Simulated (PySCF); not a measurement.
PySCF was given this input:
```python
from pyscf import gto, scf

mol = gto.M(
    atom='''
P    -0.00000000   -0.00000000   -0.00000000
H    -0.00987336    1.28259337   -0.49515063
H     1.12686123   -0.65279636   -0.44086058
H    -1.11826107   -0.66909633   -0.43831456
H     0.00127320    0.03929932    1.37432577
''',
    basis='def2-svp',
    charge=1,
    verbose=3,
)

mf = scf.RHF(mol)
mf.kernel()
```

What does this run give for the Mulliken (on the basis functions themselves) charges in atom order, HOMO energy, total energy, HOMO-LUMO gap?


The Mulliken (on the basis functions themselves) charges in atom order is P1 0.56, H2 0.11, H3 0.11, H4 0.11, H5 0.11 and the HOMO energy comes out as -22.98 eV. The total energy comes out as -342.679355 Ha and the HOMO-LUMO gap comes out as 21.41 eV.
